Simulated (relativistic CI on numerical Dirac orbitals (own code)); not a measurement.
## Mt⁹⁷⁺: sensitivity of the levels to the model

Base calculation: Dirac-Coulomb-Breit CI, orbitals from a KLI potential per configuration, model QED, unscaled Slater integrals.

CI space (outside the closed core [Ne]): 3s2, 3s.3p, 3p2, 3s.3d, 3d2, 3p.3d, 3p.4s, 3s.4s, 3d.4s, 3s.4p, 3s.4d, 3s.4f, 3s.5s, 3s.5p, 4s2, 3s.5d, 3s.5f, 3s.5g, 3s.6s, 3s.6p, 3s.6d. Levels of other configurations are missing.

Variants: (1) valence Slater integrals scaled by 0.9; (2) one mean potential for all configurations. Shifts of the energy above 3s2 1S_0, in eV, for the lowest level and the first level of each name with at least 55 % of one term (blank where a level changes its place among those of its configuration and J or its character, or is not in the variant):

```
      Level     Base   Δ(1)   Δ(2)
   3s2 1S_0     0.00   0.00   0.00
3s.3p 3P°_0   264.29  +1.61  +0.31
3s.3p 3P°_1   292.50  -1.30  +0.30
   3p2 3P_0   625.58  -2.11  +0.64
3s.3p 3P°_2  2883.62  +1.51  +0.30
3s.3p 1P°_1  2944.56  -4.35  +0.30
   3p2 3P_1  3216.86  +0.42  +0.56
 3s.3d 3D_1  3231.78  +0.04  -0.56
3p.3d 3F°_2  3511.17  +2.71  -0.24
 3s.3d 3D_3  3720.35  +0.14  -0.59
 3s.3d 1D_2  3748.45  -2.79  -0.58
   3p2 3P_2  5846.91  -0.35  +0.55
   3p2 1S_0  5880.28  -3.24  +0.56
3p.3d 3P°_1  6174.76  -1.80  -0.27
3p.3d 3P°_0  6175.44  -1.64  -0.26
   3d2 3F_2  6488.00  +0.03  -0.98
   3d2 3P_0  6534.64  -4.24  -0.95
3p.3d 3F°_4  6629.06  +1.76  -0.28
3p.3d 3D°_3  6675.23  -2.86  -0.30
3p.3d 1P°_1  6697.02  -4.79  -0.29
   3d2 3F_3  6970.73  +0.71  -1.02
   3d2 1G_4  6993.31  -1.84  -1.01
```

At this charge energies of transitions that change n are usually good to better than 1 %, and those within a shell (Δn = 0) to a few per cent.

Ionisation energy from the two ground configurations alone: base 18666.2 eV. The NIST ASD value (theoretical) is 18700 eV.

LS names give the leading component of a level, which can be under half, so a name can repeat, a term be missing and a line seem to break the LS rules.

Cost: 3 timed runs behind this took 1.8 to 2.2 s of wall time each, on one thread (processor not recorded).
